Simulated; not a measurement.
Reactions of `OCC1C[SiH2]1`.

Calculated with an electronic-structure code (gas phase, PBE0-D4/def2-TZVP geometries, no zero-point term in ΔE). CBS: MP2 limit from def2 TZ/QZ plus the TZ coupled-cluster correction, frozen cores. This one scheme is used for every species, atoms too. For atomizations the MP2-based limit and the directly extrapolated one differ by several kJ/mol either way, and by 10 to 25 for some Ge, Se and Sn compounds, so smaller differences from it don't rank the levels. Open shells (•) are unrestricted, without spin–orbit coupling. Spin–orbit coupling would lower the free atoms: a little for C, O, Si. def2 core potentials past Kr. Bonds to Se, Te are less sure, by a few kJ/mol each and by 10 to 20 or more in all where they break to atoms, as the def2 sets lack core-valence functions. Scalar relativity is left out up to krypton. One conformer a species, not always the lowest.

Task: Order these by ΔE at CCSD(T)/CBS, lowest first. (Best estimate.)
A. `OCC1C[SiH2]1` → `[CH2]` (triplet) + `OC1C[SiH2]1`
B. `OCC1C[SiH2]1` + H₂ → `C1C[SiH2]1` + CH₃OH
C. `OCC1C[SiH2]1` + H₂Te → `OC[TeH]` + `C1C[SiH2]1`
D. `OCC1C[SiH2]1` → 3 C• + 8 H• + O• + Si•
E. `OCC1C[SiH2]1` + H₂Se → `[SeH]C1C[SiH2]1` + CH₃OH
F. `OCC1C[SiH2]1` → `C1C[SiH2]CO1`
G. `OCC1C[SiH2]1` → `C[Si]1(C)CO1`
H. `OCC1C[SiH2]1` → `C[SiH2]CC=O`

Result: G (-1.75 eV), H (-1.34 eV), F (-0.82 eV), B (-0.40 eV), C (+0.09 eV), E (+0.19 eV), A (+4.75 eV), D (+50.29 eV).

Largest T1 diagnostic: 0.013, for `C[SiH2]CC=O`.

Wall-clock times of runs on species here (2 to 13 atoms): PBE0-D4/def2-TZVP relaxation (13 runs), 0.15 to 59 s each; PBE0-D4/def2-TZVP vibrational analysis (12 runs), 0.15 s to 5.2 min each. They ran on 2 to 4 threads of various AMD EPYC, Arm Neoverse and Intel Xeon processors (where recorded). Some hosts were shared, so the times are rough. The program was a development build.
